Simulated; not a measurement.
Isolated molecules relaxed with PBE0-D4/def2-TZVP; ΔE leaves out vibrations. CCSD(T)/CBS adds triple-zeta CCSD(T) − MP2 to the extrapolated MP2 energy (def2 sets, frozen cores). DFT in def2-TZVPP. B3LYP here is the variant with VWN-RPA as its local correlation; programs differ in this. One conformer a species, not always the lowest.

Consider the formal exchange of groups at the Si–H bond: `N[SiH2][SiH](N)Cl` + `C=C=C(F)Cl` → `N[Si@@H](Cl)[Si@@H](N)Cl` + `C=C=CF`.

```tsv
level	ΔE (kJ/mol)	difference from CCSD(T)/CBS
PBE-D4	-174.2	14.6
r2SCAN-D4	-182.5	6.3
PBE0-D4	-181.8	7.0
B3LYP-D4	-184.5	4.3
ωB97X-V	-182.8	6.0
PBE	-171.4	17.4
r2SCAN	-181.8	7.0
PBE0	-179.1	9.7
B3LYP	-179.9	8.9
HF/def2-TZVPP	-195.8	-7.0
MP2/def2-TZVPP	-186.3	2.5
SCS-MP2/def2-TZVPP	-183.3	5.5
CCSD(T)/def2-TZVPP	-182.6	6.2
MP2/def2-QZVPP	-190.0	-1.2
SCS-MP2/def2-QZVPP	-187.2	1.6
MP2/CBS(def2)	-192.5	-3.7
CCSD(T)/CBS	-188.8	0
```

Largest T1 diagnostic among the species: 0.013.

The D4 term adds −4.6 kJ/mol with B3LYP and −2.6 kJ/mol with PBE0; it sums over pairs of atoms, weighted by their polarisabilities, and B3LYP, whose exchange is more repulsive, gets the larger term. From PBE to PBE0 (25 % exact exchange), in def2-TZVPP and without D4, ΔE moves by −7.8 kJ/mol. In def2-TZVPP, CCSD(T) changes the Hartree–Fock value by +13.2 kJ/mol (the triples alone add +2.6 kJ/mol) and MP2 changes it by +9.5 kJ/mol.

CCSD(T)/CBS has its own doubt, a few kJ/mol and more with outer-core shells, so smaller differences from it don't rank the levels.

Wall times of runs on species here (7 to 12 atoms): PBE-D4/def2-TZVPP single point (4 runs), 1.8 to 5 s each on 2 to 4 threads, plus one NVIDIA H100 GPU for one of the runs; PBE0-D4/def2-TZVP vibrational analysis (3 runs), 62 s to 2.7 min each on 2 to 4 threads. They ran on various AMD EPYC and Arm Neoverse processors. The hosts and some GPUs were shared, and the program was a development build.
